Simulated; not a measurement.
Task: Coulomb parameter of the 5f shell of the mendelevium ion Md+ in the model configuration [Rn] 5f12 6d1 7s1, as a second difference U = [E(n + 0.5) + E(n - 0.5) - 2 E(n)] / (0.5)^2 with all orbitals relaxed. "Bare": the charge of the atom changes with n. "Screened": the 6d shell takes up the change at fixed total charge, which measures U(5f,5f) + U(6d,6d) - 2 U(5f,6d). Calculated with a radial shooting solver on a logarithmic mesh with Libxc functionals: Dirac Kohn-Sham, BLYP, spin-unpolarised, spherical densities, finite nucleus; open shells are shared between the two j in proportion to 2j + 1; Fermi nuclear charge, rms radius 5.89 fm (estimated from 0.836 A^(1/3) + 0.57 fm). Estimate both.

Result: U(bare) = 13.263 eV, U(screened by 6d) = 3.464 eV, against the Slater integral F0(5f,5f) = 23.330 eV with frozen orbitals.

Timing: 5 timed runs behind this took 0.28 to 0.3 s of wall time each (median 0.29 s), on one thread (processor not recorded).
